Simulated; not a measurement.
Problem. The mean radii <r> (bohr) of the occupied orbitals of an atom or ion are listed with their occupations. Method: Dirac Kohn-Sham, PBEsol, spin-unpolarised, spherical densities, finite nucleus; Fermi nuclear charge, rms radius of each element as measured or else 0.836 A^(1/3) + 0.57 fm; computed with a radial shooting solver on a logarithmic mesh with Libxc functionals.

orbital  occ.      <r>
1s1/2       2  0.01323
2s1/2       2  0.05469
2p1/2       2  0.04411
2p3/2       4  0.05461
3s1/2       2   0.1423
3p1/2       2   0.1334
3p3/2       4   0.1522
3d3/2       4   0.1309
3d5/2       6   0.1364
4s1/2       2   0.3063
4p1/2       2   0.3036
4p3/2       4   0.3386
4d3/2       4   0.3323
4d5/2       6   0.3423
4f5/2       6   0.3237
4f7/2       8   0.3283
5s1/2       1   0.5835

Name the element and its charge. Open shells, if any, fill j = l - 1/2 first.

Solution. Z = 94, plutonium, charge +33: Pu33+ in [Kr] 4d10 4f14 5s1. The 1s radius gives Z: for a bare nucleus <r> = (2 gamma + 1)/(2Z) with gamma = sqrt(1 - (Z/c)^2), 0.01306 bohr for Z = 94, and screening makes it slightly larger (0.01323 here). The occupations add up to 61, and the charge is Z minus that.

Time and hardware: the calculation behind this took 0.18 s (wall time) on one thread (processor not recorded).
